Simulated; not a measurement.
Values are calculated unless marked as measured or tabulated.
Species: Ra3+. Configuration: [Xe] 4f14 5d8 6s2 6p5 5f2 (not the ground configuration).

Level of theory: scalar-relativistic Kohn-Sham, XLYP, spin-polarised, spherical densities, finite nucleus; open shells are filled with parallel spins first (spin-orbit coupling, left out, can overturn this in heavy ions); Fermi nuclear charge, rms radius 5.7211 fm (a radial shooting solver on a logarithmic mesh with Libxc functionals).

Energy parts (Ry):
total: -49915.9939
kinetic: 57649.3033
electron-nucleus: -125270.9988
Hartree: 18580.0960
exchange-correlation: -874.3944

Orbitals (lengths in bohr, moments of r in powers of bohr):
orbital  occ.  eigenvalue (Ry)   <1/r>       <r^4>
1s up       1        -7656.624   113.5   2.474e-07
1s down     1        -7656.621   113.5   2.474e-07
2s up       1        -1409.614   26.72  0.00003460
2s down     1        -1409.587   26.72  0.00003460
2p up       3        -1188.852   22.83  0.00003022
2p down     3        -1188.829   22.83  0.00003022
3s up       1        -351.6969   9.883    0.001227
3s down     1        -351.6749   9.883    0.001226
3p up       3        -289.6441   8.775    0.001419
3p down     3        -289.6205   8.775    0.001419
3d up       5        -231.9380   8.182    0.001091
3d down     5        -231.9094   8.182    0.001091
4s up       1        -88.28709   4.295     0.02550
4s down     1        -88.25304   4.294     0.02550
4p up       3        -67.96777   3.817     0.03481
4p down     3        -67.93646   3.816     0.03479
4d up       5        -46.22011   3.445     0.04471
4d down     5        -46.18446   3.445     0.04462
4f up       7        -22.70871   3.089     0.05716
4f down     7        -22.66579   3.091     0.05674
5s up       1        -20.39317   1.900      0.4949
5s down     1        -20.23064   1.906      0.4912
5p up       3        -14.27009   1.647      0.8124
5p down     3        -14.07887   1.652      0.8077
5d up       5         -7.51619   1.350       1.776
5d down     3         -7.30571   1.352       1.782
6s up       1         -4.59446  0.8189       11.59
6s down     1         -4.42492  0.8124       11.99
6p up       3         -3.07986  0.6683       25.05
6p down     2         -2.94072  0.6579       26.82
5f up       2         -1.67723  0.7972       21.41
5f down     0         -1.50617  0.7693       27.48

The highest occupied level is 5f up at -22.820 eV. The density falls to 0.001 e/bohr^3 at r = 3.78 bohr. Summed over all electrons, <r^2> = 53.61 bohr^2, which gives a Langevin (diamagnetic) susceptibility term of -42.5 x 10^-6 cm^3/mol. Spin moment in Bohr magnetons: 5. The spin density at the nucleus is -16.77 e/bohr^3 (1s -1.58, 2s -5.37, 3s -1.61, 4s 8.23, 5s -34.50, 6s 18.06). The electron density at the nucleus is 4.851e+06 e/bohr^3 (large components only).

Cost: the run behind this took 0.43 s of wall time on one thread (processor not recorded).
